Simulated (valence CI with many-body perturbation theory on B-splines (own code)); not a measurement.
# Forbidden lines of Lr XXXI

Level of theory: relativistic CI+MBPT: five valence electrons over a frozen Dirac-Fock core [Xe] 4f14, a basis of 7 s, 7 p, 8 d, 6 f, 4 g, 1 h functions for each j, with the one-electron correlation potential Σ1, the two-electron term Σ2, the three-electron term Σ3, Breit, model QED; selected CI, second order for the rest, scaled by the run's own slope (own B-spline code, finite nucleus).

The last digits are not significant, and no measured levels were compared; by estimate large intervals hold to a few tenths of a per cent, small ones and those within an open d or f shell to about a per cent. Among the levels kept, up to 250 cm⁻¹ of a level comes from second order outside the variational space, and about a tenth of that is noise between levels of different J, which matters for small intervals. Excitations out of the core, of the other parity, are not computed and may begin above about 106 eV (a cautious bound); beyond it only levels of the ground parity were kept, without lifetimes.

Lines 1 to 50 of 120 in falling wavelength, among levels below 853300 cm⁻¹, chosen from the decays that carry over 1 % of a level's rate. Wavelengths and rates use the calculated energies. Electric multipoles are in the length gauge, E1 and E2 with the static RPA response of the core. Weak lines are less certain than strong ones. Lines between different terms over intervals too small for the method are left out, as are lines whose strength nearly cancels. Branching is blank where the lifetime is uncertain.

Levels are named by their leading jj configuration (3d3/2^4 stands for four electrons in 3d with j = 3/2), which in mixed levels can hold well under half, so a name can repeat and another be missing. Letters in brackets count levels of one name in rising energy.

```tsv
λ vac (Å)	Upper	Lower	Type	A (s⁻¹)	Branch %
15260	(5d3/2^3 5d5/2^2) J=11/2	(5d3/2^3 5d5/2^2) J=7/2 [a]	E2	4.66e-07	
10760	(5d3/2^3 5d5/2^2) J=9/2	(5d3/2^3 5d5/2^2) J=11/2	M1	6.08e+00	3.7
6309	(5d3/2^3 5d5/2^2) J=9/2	(5d3/2^3 5d5/2^2) J=7/2 [a]	M1	3.57e+01	21.9
5075	(5d3/2^3 5d5/2^2) J=5/2 [b]	(5d3/2^3 5d5/2^2) J=3/2 [a]	M1	5.20e+01	1.7
3662	(5d3/2^3 5d5/2^2) J=1/2	(5d3/2^3 5d5/2^2) J=3/2 [a]	M1	4.04e+02	53.8
3085	(5d3/2^3 5d5/2^2) J=7/2 [b]	(5d3/2^3 5d5/2^2) J=7/2 [a]	M1	5.97e+01	2.7
2129	(5d3/2^3 5d5/2^2) J=3/2 [b]	(5d3/2^3 5d5/2^2) J=5/2 [b]	M1	1.68e+02	1.5
2045	(5d3/2^3 5d5/2^2) J=5/2 [b]	(5d3/2^3 5d5/2^2) J=5/2 [a]	M1	7.77e+02	25.1
1592	(5d3/2^2 5d5/2^3) J=3/2 [c]	(5d3/2^2 5d5/2^3) J=5/2 [c]	M1	9.00e+02	1.9
1500	(5d3/2^3 5d5/2^2) J=3/2 [b]	(5d3/2^3 5d5/2^2) J=3/2 [a]	M1	5.10e+02	4.5
1067	(5d3/2^2 5d5/2^3) J=5/2 [d]	(5d3/2^2 5d5/2^3) J=5/2 [b]	M1	1.59e+03	2.0
1043	(5d3/2^3 5d5/2^2) J=3/2 [b]	(5d3/2^3 5d5/2^2) J=5/2 [a]	M1	3.93e+02	3.5
875.8	(5d3/2^2 5d5/2^3) J=1/2 [a]	(5d3/2^3 5d5/2^2) J=3/2 [b]	M1	9.45e+03	5.7
870.3	(5d3/2^2 5d5/2^3) J=5/2 [d]	(5d3/2^2 5d5/2^3) J=7/2 [a]	M1	1.72e+03	2.1
834.0	(5d3/2^2 5d5/2^3) J=3/2 [a]	(5d3/2^3 5d5/2^2) J=3/2 [b]	M1	4.77e+03	2.1
823.4	(5d3/2^2 5d5/2^3) J=5/2 [b]	(5d3/2^3 5d5/2^2) J=3/2 [b]	M1	5.49e+03	4.3
753.8	(5d3/2 5d5/2^4) J=11/2	(5d3/2^2 5d5/2^3) J=9/2 [c]	M1	1.98e+03	1.0
703.8	(5d3/2^2 5d5/2^3) J=5/2 [c]	(5d3/2^3 5d5/2^2) J=3/2 [b]	M1	3.00e+04	19.1
690.0	(5d3/2^2 5d5/2^3) J=9/2 [a]	(5d3/2^3 5d5/2^2) J=7/2 [b]	M1	1.21e+04	13.5
679.1	(5d3/2^2 5d5/2^3) J=7/2 [a]	(5d3/2^3 5d5/2^2) J=5/2 [b]	M1	2.11e+04	15.8
678.5	(5d3/2^2 5d5/2^3) J=5/2 [a]	(5d3/2^3 5d5/2^2) J=3/2 [a]	M1	5.36e+03	2.3
663.7	(5d3/2^2 5d5/2^3) J=5/2 [a]	(5d3/2^3 5d5/2^2) J=7/2 [a]	M1	1.48e+04	6.3
660.0	(5d3/2 5d5/2^4) J=3/2 [a]	(5d3/2^2 5d5/2^3) J=1/2 [b]	M1	4.91e+03	1.6
654.8	(5d3/2^3 5d5/2^2) J=5/2 [a]	(5d3/2^4 5d5/2) J=5/2	M1	1.14e+05	100.0
651.3	(5d3/2^2 5d5/2^3) J=1/2 [a]	(5d3/2^3 5d5/2^2) J=1/2	M1	4.52e+04	27.2
647.7	(5d3/2^2 5d5/2^3) J=7/2 [a]	(5d3/2^3 5d5/2^2) J=9/2	M1	2.97e+04	22.3
641.8	(5d3/2^2 5d5/2^3) J=1/2 [b]	(5d3/2^3 5d5/2^2) J=3/2 [b]	M1	3.57e+03	3.1
629.8	(5d3/2^2 5d5/2^3) J=11/2	(5d3/2^3 5d5/2^2) J=9/2	M1	1.31e+04	14.7
628.9	(5d3/2^2 5d5/2^3) J=5/2 [b]	(5d3/2^3 5d5/2^2) J=7/2 [b]	M1	1.39e+04	11.0
627.8	(5d3/2^2 5d5/2^3) J=3/2 [a]	(5d3/2^3 5d5/2^2) J=1/2	M1	1.09e+04	4.8
623.9	(5d3/2 5d5/2^4) J=7/2 [a]	(5d3/2^2 5d5/2^3) J=5/2 [c]	M1	2.21e+04	8.9
619.2	(5d3/2^2 5d5/2^3) J=9/2 [a]	(5d3/2^3 5d5/2^2) J=9/2	M1	1.09e+03	1.2
617.4	(5d3/2 5d5/2^4) J=5/2 [a]	(5d3/2^2 5d5/2^3) J=3/2 [a]	M1	2.60e+04	7.2
614.6	(5d3/2 5d5/2^4) J=9/2	(5d3/2^2 5d5/2^3) J=7/2 [c]	M1	1.76e+04	10.0
605.1	(5d3/2 5d5/2^4) J=3/2 [a]	(5d3/2^2 5d5/2^3) J=5/2 [c]	M1	2.36e+04	7.7
601.2	(5d3/2 5d5/2^4) J=7/2 [a]	(5d3/2^2 5d5/2^3) J=9/2 [b]	M1	1.99e+04	8.0
599.2	(5d3/2^2 5d5/2^3) J=3/2 [a]	(5d3/2^3 5d5/2^2) J=5/2 [b]	M1	3.94e+04	17.3
595.0	(5d3/2^2 5d5/2^3) J=11/2	(5d3/2^3 5d5/2^2) J=11/2	M1	7.64e+04	85.3
593.8	(5d3/2^2 5d5/2^3) J=5/2 [b]	(5d3/2^3 5d5/2^2) J=5/2 [b]	M1	4.57e+04	35.9
587.4	(5d3/2^2 5d5/2^3) J=7/2 [a]	(5d3/2^3 5d5/2^2) J=7/2 [a]	M1	4.82e+04	36.2
585.5	(5d3/2^2 5d5/2^3) J=9/2 [a]	(5d3/2^3 5d5/2^2) J=11/2	M1	2.96e+04	33.1
577.3	(5d3/2 5d5/2^4) J=11/2	(5d3/2^2 5d5/2^3) J=9/2 [b]	M1	1.79e+04	9.2
576.1	(5d3/2^2 5d5/2^3) J=9/2 [b]	(5d3/2^3 5d5/2^2) J=7/2 [b]	M1	1.33e+04	8.9
566.3	(5d3/2^2 5d5/2^3) J=5/2 [a]	(5d3/2^3 5d5/2^2) J=5/2 [a]	M1	2.14e+05	91.1
564.4	(5d3/2^2 5d5/2^3) J=7/2 [b]	(5d3/2^3 5d5/2^2) J=7/2 [b]	M1	1.54e+04	33.7
563.9	(5d3/2^2 5d5/2^3) J=9/2 [a]	(5d3/2^3 5d5/2^2) J=7/2 [a]	M1	4.63e+04	51.8
559.8	(5d3/2^3 5d5/2^2) J=7/2 [a]	(5d3/2^4 5d5/2) J=5/2	M1	5.50e+04	99.5
556.7	(5d3/2^2 5d5/2^3) J=5/2 [c]	(5d3/2^3 5d5/2^2) J=7/2 [b]	M1	4.47e+04	28.5
552.9	(5d3/2^2 5d5/2^3) J=1/2 [a]	(5d3/2^3 5d5/2^2) J=3/2 [a]	M1	1.11e+05	67.0
552.8	(5d3/2 5d5/2^4) J=7/2 [a]	(5d3/2^2 5d5/2^3) J=5/2 [b]	M1	3.98e+04	16.1
```

Run time: the run behind this took 15 min (wall time) on one thread of Intel Xeon at 2.3 GHz. The host was shared with other jobs, which can slow a run.
